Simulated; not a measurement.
Input (PBE0/STO-3G):

Input:
```yaml
crystal:
  periodic: [false, false, false]
  atoms:
    - {symbol: Sn, position_ang: [-0.00000000, -0.00000000, -1.30503926]}
    - {symbol: Sn, position_ang: [0.00000000, 0.00000000, 1.24518022]}
    - {symbol: H, position_ang: [0.00000000, 0.00000000, 2.99295211]}
basis:
  gaussian:
    orbitals: STO-3G
hamiltonian:
  xc: {name: PBE0}
total_charge: -1
```

Output:

```
Functional definition: PBE0
integrals: 0.02 GiB planned
726 factors; integrals over basis functions are off by at most 3.4e-5 eV
mean field: 0.30 GiB planned
mean field evaluation 1: about -324644.1767 eV, gradient 1.4e1 eV
mean field evaluation 2: about -324636.2236 eV, gradient 3.6e1 eV
mean field evaluation 4: about -324645.1818 eV, gradient 1.7e0 eV
mean field evaluation 8: about -324645.2034 eV, gradient 9.7e-2 eV
mean field -324645.20349528 eV, -11930.4911760292 hartree, gradient 1.4e-6 eV, S^2 0.000000; 0 other end points of the search recorded, 0 dependent functions left out
reference -324645.20350900 eV, -11930.4911765334 hartree; 51, 51 occupied and 4, 4 virtual orbitals, 726 factors
Total energy: -324645.20350900 eV, -11930.4911765334 hartree
```
